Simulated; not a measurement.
Reactions of `N[CH]([SiH3])[SbH2]`.

Gas-phase electronic energies from the program, PBE0-D4/def2-TZVP geometries. CCSD(T)/CBS adds triple-zeta CCSD(T) − MP2 to the extrapolated MP2 energy (def2 sets, frozen cores). This one scheme is used for every species. Functionals use def2-TZVPP. Elements past krypton have def2 core potentials. For Ga, Sb, Se outer-core shells are correlated without core-valence functions, which leaves a few kJ/mol of doubt a bond. Scalar relativity is left out up to krypton. One conformer a species, not always the lowest. Close contacts that the SMILES don't draw, and that count in the energies: Se···B 2.35 Å in `CBC[SeH]`.

```json
{"reaction": "`N[CH]([SiH3])[SbH2]` + H₂S → `[SiH3][CH](S)[SbH2]` + NH₃", "HF/CBS(def2) (kJ/mol)": "-35", "ωB97X-V (kJ/mol)": "-38", "CCSD(T)/CBS(def2) (kJ/mol)": "-45"}
{"reaction": "`N[CH]([SiH3])[SbH2]` + `BN` → `NBC(N)[SiH3]` + stibine", "HF/CBS(def2) (kJ/mol)": "-42", "ωB97X-V (kJ/mol)": "-37", "CCSD(T)/CBS(def2) (kJ/mol)": "-25"}
{"reaction": "`N[CH]([SiH3])[SbH2]` + `CBC[SeH]` → `CB[CH2][SbH2]` + `NC([SiH3])[SeH]`", "HF/CBS(def2) (kJ/mol)": "-27", "ωB97X-V (kJ/mol)": "-15", "CCSD(T)/CBS(def2) (kJ/mol)": "-14"}
{"reaction": "`N[CH]([SiH3])[SbH2]` + `C=N` → `C=[N][SbH2]` + `NC[SiH3]`", "HF/CBS(def2) (kJ/mol)": "-22", "ωB97X-V (kJ/mol)": "-9", "CCSD(T)/CBS(def2) (kJ/mol)": "-1"}
{"reaction": "`N[CH]([SiH3])[SbH2]` + `C[S][AlH2]` → `C[S][SbH2]` + `N[CH]([AlH2])[SiH3]`", "HF/CBS(def2) (kJ/mol)": "43", "ωB97X-V (kJ/mol)": "49", "CCSD(T)/CBS(def2) (kJ/mol)": "55"}
{"reaction": "`N[CH]([SiH3])[SbH2]` + `N[SiH](O)F` → `N[SiH](F)[O][SbH2]` + `NC[SiH3]`", "HF/CBS(def2) (kJ/mol)": "-62", "ωB97X-V (kJ/mol)": "-42", "CCSD(T)/CBS(def2) (kJ/mol)": "-32"}
{"reaction": "`N[CH]([SiH3])[SbH2]` + CH₄ → `C[CH](N)[SbH2]` + SiH₄", "HF/CBS(def2) (kJ/mol)": "22", "ωB97X-V (kJ/mol)": "30", "CCSD(T)/CBS(def2) (kJ/mol)": "32"}
{"reaction": "`N[CH]([SiH3])[SbH2]` + `[OH][GaH2]` → `[GaH2][O][SbH2]` + `NC[SiH3]`", "HF/CBS(def2) (kJ/mol)": "-56", "ωB97X-V (kJ/mol)": "-33", "CCSD(T)/CBS(def2) (kJ/mol)": "-24"}
{"reaction": "`N[CH]([SiH3])[SbH2]` + `CO[CH2][AlH][CH3]` → `CO[CH2][AlH][SiH3]` + `C[CH](N)[SbH2]`", "HF/CBS(def2) (kJ/mol)": "19", "ωB97X-V (kJ/mol)": "20", "CCSD(T)/CBS(def2) (kJ/mol)": "22"}
{"reaction": "`N[CH]([SiH3])[SbH2]` + `C[SiH]([AlH2])Cl` → `C[SiH](Cl)[SbH2]` + `N[CH]([AlH2])[SiH3]`", "HF/CBS(def2) (kJ/mol)": "-66", "ωB97X-V (kJ/mol)": "-64", "CCSD(T)/CBS(def2) (kJ/mol)": "-61"}
```

Largest T1 diagnostic: 0.016, for `[GaH2][O][SbH2]`.

Wall-clock times of runs on species here (3 to 14 atoms): PBE0-D4/def2-TZVPP single point (27 runs), 0.25 to 6 s each on 2 to 4 threads; wB97X-V/def2-TZVPP single point (27 runs), 0.45 to 15 s each on 2 to 4 threads; PBE0-D4/def2-TZVP relaxation (27 runs), 0.6 s to 2 min each on 2 to 4 threads; PBE0-D4/def2-TZVP vibrational analysis (20 runs), 1.7 s to 3.9 min each on 2 to 4 threads; CCSD(T)/def2-TZVPP single point (27 runs), 0.3 s to 18 min each on 2 to 4 threads, plus one NVIDIA H100 GPU for 2 of the runs. They ran on various AMD EPYC, Arm Neoverse and Intel Xeon processors (where recorded). Some hosts and some GPUs were shared, and the program was a development build.
